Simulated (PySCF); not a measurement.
Run record: geometry optimisation, Mo(CNH)(CO)5 (`[NH+]#[C-]->[Mo](<-[C-]#[O+])(<-[C-]#[O+])(<-[C-]#[O+])(<-[C-]#[O+])<-[C-]#[O+]`).

Computed with PBE0-D3(BJ)/def2-SVP geometry optimisation, gas phase, def2 core potentials past Kr (PySCF 2.14.0). Start geometry: GFN2-xTB. The input is one job of a driver script: a line of settings, then coordinates in Å.

Input:
```
{"job": {"xc": "PBE0", "basis": "def2-SVP", "d3": "d3bj", "grid": 1, "maxiter": 30, "shake": 0.03, "kind": "geom"}, "charge": 0, "multiplicity": 1}
Mo     0.061270    -0.073650    -0.280970
C     -0.029920    -0.014390     1.718790
N     -0.086800    -0.011600     2.861310
H      0.084190    -0.006740     3.870500
C      0.001220    -0.018960    -2.293820
O      0.002850     0.011690    -3.406680
C      2.003850    -0.006410    -0.298520
O      3.158620     0.013140    -0.348250
C     -1.979660     0.021010    -0.263650
O     -3.118800    -0.003110    -0.337410
C     -0.017800     1.969320    -0.268160
O      0.036250     3.118250    -0.290580
C     -0.085480    -1.941300    -0.326870
O     -0.049220    -3.101080    -0.292490
```

Output:
```
step   0  E = -727.17183671  max force = 0.100767
step   1  E = -727.20077231  max force = 0.032042
step   2  E = -727.20317182  max force = 0.009284
step   3  E = -727.20419204  max force = 0.006270
step   4  E = -727.20449118  max force = 0.002608
step   5  E = -727.20455162  max force = 0.002155
step   6  E = -727.20463188  max force = 0.001501
step   7  E = -727.20467589  max force = 0.001070
step   8  E = -727.20469763  max force = 0.000545
step   9  E = -727.20470587  max force = 0.000452
step  10  E = -727.20470863  max force = 0.000490
step  11  E = -727.20471073  max force = 0.000223
optimisation converged
```

Energies in Eh; «max force» is the largest Cartesian gradient component in Eh/bohr.

Q: Give the first gradient maximum in eV/Å.

A: With 1 Eh/bohr = 51.422 eV/Å, 5.182 eV/Å.

In short: final energy -727.20471 Eh after 11 steps; dipole 4.67 D.

Q: Give the final coordinates.

A: 0.091 Å rms from the input after alignment:
```
atom  x, y, z in Å
Mo1   -0.0024   -0.0024   -0.3197
C2     0.0013   -0.0084    1.7742
N3     0.0031   -0.0120    2.9471
H4     0.0070   -0.0152    3.9482
C5    -0.0042    0.0028   -2.3566
O6    -0.0044    0.0053   -3.5012
C7     2.0453   -0.0160   -0.3107
O8     3.1887   -0.0229   -0.3034
C9    -2.0501    0.0123   -0.3052
O10   -3.1934    0.0207   -0.2945
C11    0.0118    2.0456   -0.3053
O12    0.0193    3.1889   -0.2974
C13   -0.0167   -2.0495   -0.3170
O14   -0.0248   -3.1930   -0.3153
```

Q: How long does this job take on an Arm Neoverse V2 with one thread, shared host? And the peak memory of the process?

A: About 6.8 min, with 1.2 GiB resident at the peak, the Python interpreter and its libraries included.
Labels such as C1 count atoms from 1, the log's own numbers from 0.
